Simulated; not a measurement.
All-electron atom: Se II in [Ar] 3d10 4s2 4p3. Calculated with a radial shooting solver on a logarithmic mesh with Libxc functionals: Dirac Kohn-Sham, BLYP, spin-unpolarised, spherical densities, point nucleus; open shells fill j = l - 1/2 first.

Spin-orbit splittings of the eigenvalues, e(l+1/2) - e(l-1/2), with zeta = 2 splitting/(2l+1) and mean radii in bohr:

| shell | occ. | splitting (eV) | zeta (eV) | <r> j=l-1/2 | <r> j=l+1/2 |
|---|---|---|---|---|---|
| 2p | 6 | 41.80 | 27.86 | 0.1685 | 0.1723 |
| 3p | 6 | 5.885 | 3.923 | 0.5825 | 0.5931 |
| 3d | 10 | 0.8965 | 0.3586 | 0.6278 | 0.6322 |
| 4p | 3 | 0.4459 | 0.2972 | 2.103 | 2.142 |

Run time: the calculation behind this took 0.14 s of wall time on one thread of Arm Neoverse N1. The host was shared with other jobs.
